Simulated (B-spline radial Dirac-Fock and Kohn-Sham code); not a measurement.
# Elastic scattering of 163 eV electrons by the free livermorium atom

Level of theory: relativistic (Dirac) partial waves in the static field of the Dirac-Fock atom with Furness-McCarthy exchange, without polarisation or absorption potentials; an atomic code on a B-spline grid. Below a few hundred eV the neglected polarisation potential matters, most of all at small angles.

| θ (°) | dσ/dΩ (a₀²/sr) | Sherman function |
| --- | --- | --- |
| 0 | 157 | 0.000 |
| 10 | 77.2 | 0.012 |
| 20 | 17.4 | 0.065 |
| 30 | 4.59 | 0.143 |
| 40 | 1.28 | 0.085 |
| 50 | 0.165 | -0.740 |
| 60 | 0.325 | -0.386 |
| 70 | 0.469 | -0.262 |
| 80 | 0.346 | -0.528 |
| 90 | 0.390 | -0.573 |
| 100 | 0.329 | -0.525 |
| 110 | 0.0452 | -0.970 |
| 120 | 0.200 | 0.493 |
| 130 | 0.720 | 0.255 |
| 140 | 0.570 | 0.269 |
| 150 | 0.0140 | 0.919 |
| 160 | 0.881 | -0.147 |
| 170 | 3.35 | -0.041 |
| 180 | 4.77 | 0.000 |

Q: What integrated cross sections go with this distribution?

A: The total elastic cross section is 31.8 a₀², the first transport cross section 6.96 a₀² and the second, weighted with (3/2) sin²θ, 7.25 a₀². The mean deflection is ⟨1 − cos θ⟩ = 0.219, and 9.0 % of the collisions scatter beyond 90°.

On this grid of angles the cross section has minima near 50°, 80°, 110°, 150°, from interference among the few low partial waves with large phase shifts.

Phase shifts modulo π (rad) for κ = −1 to −5: 1.097, 1.322, -1.473, 1.519, 0.449.

Values without a named source are computed, but for edge energies of neutral atoms, which are taken from tables.
